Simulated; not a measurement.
Numerical settings for the seaborgium ion Sg2+, [Rn] 5f14 6d3 7s1. Calculated with a radial shooting solver on a logarithmic mesh with Libxc functionals: Dirac Kohn-Sham, PBEsol, spin-unpolarised, spherical densities, finite nucleus; open shells fill j = l - 1/2 first; Fermi nuclear charge, rms radius 5.97 fm (estimated from 0.836 A^(1/3) + 0.57 fm). The defaults (mesh step 0.008 in ln r, mesh end at 40 bohr or more with all orbitals vanishing there, Anderson mixing 0.5 over 9 steps, residual threshold near 1e-9 with the energy settled to 1e-9 hartree or 1e-11 of itself, here a cap of 80 iterations) give E = -40735.455 hartree and 6d3/2 at -20.827 eV in 15 iterations. Run on one thread of a shared host, so times are rough (Intel(R) Xeon(R) Platinum 8488C): 0.23 s of CPU time, 0.23 s wall, 15 iterations on 2338 mesh points. Changes against that run (0 stands for a change within the tolerance of the run):

| setting | iterations | converged | E (mhartree) | e(6d3/2) (meV) | CPU (s) |
|---|---|---|---|---|---|
| mesh step in ln r 0.2 | 4 | no | diverged | - | 0.01 |
| mesh step in ln r 0.05 | 15 | yes | +0.993 | 0 | 0.05 |
| mesh step in ln r 0.12 | 4 | no | diverged | - | 0.01 |
| mesh end (bohr) 1 | 14 | level above zero | +4.06e+05 | +9.2e+05 | 0.15 |
| mesh end (bohr) 8 | 15 | yes | +0.112 | +5.5 | 0.22 |
| residual threshold 0.001 | 10 | yes | 0 | +0.144 | 0.19 |
| residual threshold 0.01 | 10 | yes | 0 | +0.144 | 0.19 |
| mixing 0.05 | 24 | yes | 0 | 0 | 0.39 |
| linear mixing, mixing 0.8 | 80 | no | +5.98e+04 | +2.21e+03 | 2.4 |
| linear mixing, mixing 0.05 | 80 | no | +0.501 | -107 | 1.1 |
| mixing history 3 | 18 | yes | 0 | 0 | 0.25 |
| iteration cap 8 | 8 | no | 0 | +0.288 | 0.14 |

Settled on a wrong energy, with an occupied level pushed above zero by the early mesh end: mesh end (bohr) 1 (+406 hartree). Apart from these: no run marked as converged misses the energy by more than 1 mhartree. A mesh that ends early acts as a hard wall.
